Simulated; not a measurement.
A set of 12 reactions (ligand exchange), with CCSD(T)/CBS values in kJ/mol:

| reaction | ΔE |
| --- | --- |
| `[SH][Zr]([SH])([SH])[SH]` + HCl → `[SH][Zr]([SH])([SH])[Cl]` + H₂S | -65.1 |
| `C[S][AlH][O][InH2]` + H–F → `C[S][AlH][F]` + `[OH][InH2]` | -29.0 |
| `CC(F)[BH][AlH2]` + H–F → `CC(F)BF` + `[AlH3]` | -139.3 |
| `[CH3][Al]([GaH2])[Br]` + HCl → `[CH3][Al]([Cl])[Br]` + `[GaH3]` | -136.0 |
| `C=C[Si](F)(F)Cl` + HI → `F[Si](F)(Cl)I` + `C=C` | -60.0 |
| `[SiH3]BO[SiH3]` + HCl → `[SiH3]OBCl` + SiH₄ | -125.9 |
| `[OH][SnH]([OH])[Cl]` + HBr → `[OH][SnH]([OH])[Br]` + HCl | -14.9 |
| `C=C[SiH2][SiH2]F` + NH₃ → `N[SiH2][SiH2]F` + `C=C` | -36.9 |
| `[OH][GaH][F]` + HCl → `[F][GaH][Cl]` + H₂O | -59.6 |
| `OC[BH][AlH][SH]` + CH₃NH₂ → `C[NH][AlH][SH]` + `BCO` | -117.5 |
| `O[SiH2]S[SiH2]Cl` + `N[SiH](O)O` → `O[SiH2]N[SiH](O)O` + `S[SiH2]Cl` | -4.5 |
| `NC[SiH2][GeH3]` + `C[CH](O)[GaH2]` → `C[CH]([GaH2])O[SiH2][GeH3]` + CH₃NH₂ | -97.8 |

Gas-phase electronic energies from the program, PBE0-D4/def2-TZVP geometries. CCSD(T)/CBS is the MP2 limit (def2-TZVPP, def2-QZVPP) plus CCSD(T) − MP2 in def2-TZVPP, frozen cores. This one scheme is used for every species. DFT in def2-TZVPP. B3LYP here is the variant with VWN-RPA as its local correlation; programs differ in this. Elements past krypton have def2 core potentials. For Br, Ga, Ge, I, In, Sn, Zr outer-core shells are correlated without core-valence functions, which leaves a few kJ/mol of doubt a bond. Scalar relativity is left out up to krypton. Each species was taken in one conformer, which may not be the lowest. Close contacts that the SMILES don't draw, and that count in the energies: Al···F 2.07 Å in `CC(F)[BH][AlH2]`; B···O 1.69 Å in `OC[BH][AlH][SH]`; O···B 1.68 Å in `BCO`; Ga···O 2.32 Å in `C[CH](O)[GaH2]`.

Give the mean, mean absolute and largest difference (level minus CCSD(T)/CBS, kJ/mol) for: PBE-D4, r2SCAN-D4, PBE0-D4, B3LYP-D4, ωB97X-V, ωB97M-V, PBE, r2SCAN, PBE0, SCS-MP2/def2-TZVPP, CCSD/def2-TZVPP, CCSD(T)/def2-TZVPP, MP2/def2-QZVPP, MP2/CBS(def2). (An estimate is asked.)

Computed: 
```tsv
level	mean	mean absolute	largest
PBE-D4	5.7	7.3	17.6
r2SCAN-D4	-0.6	2.9	-8.0
PBE0-D4	2.7	4.3	12.3
B3LYP-D4	-2.1	3.2	-12.7
ωB97X-V	-1.8	3.6	-10.6
ωB97M-V	-2.3	3.9	-9.1
PBE	4.7	7.2	19.6
r2SCAN	-0.9	3.2	-9.8
PBE0	1.7	5.1	12.7
SCS-MP2/def2-TZVPP	-3.3	5.6	-16.4
CCSD/def2-TZVPP	-1.1	3.8	-11.9
CCSD(T)/def2-TZVPP	0.8	2.8	9.4
MP2/def2-QZVPP	-2.6	4.2	-9.9
MP2/CBS(def2)	-2.8	4.3	-10.0
```

The largest T1 diagnostic in the set is 0.019, for `[SH][Zr]([SH])([SH])[SH]` (customary mark 0.02).

CCSD(T)/CBS is a level of theory with its own doubt, and the functionals carry their triple-zeta basis error, so these figures describe this set and don't rank the functionals.

Wall times of runs on species here (2 to 17 atoms): PBE-D4/def2-TZVPP single point (41 runs), 0.2 to 14 s each on 2 to 4 threads, plus one NVIDIA H100 GPU for 3 of the runs; wB97X-V/def2-TZVPP single point (41 runs), 0.4 to 21 s each on 2 to 4 threads, plus one NVIDIA H100 GPU for 3 of the runs; wB97M-V/def2-TZVPP single point (41 runs), 0.55 to 33 s each on 2 to 4 threads, plus one NVIDIA H100 GPU for 3 of the runs; PBE0-D4/def2-TZVP vibrational analysis (36 runs), 0.8 s to 5.3 min each on 2 to 4 threads, plus one NVIDIA H100 GPU for 5 of the runs. They ran on various AMD EPYC, Arm Neoverse and Intel Xeon processors (where recorded). Some hosts and some GPUs were shared with other jobs. The program was a development build.
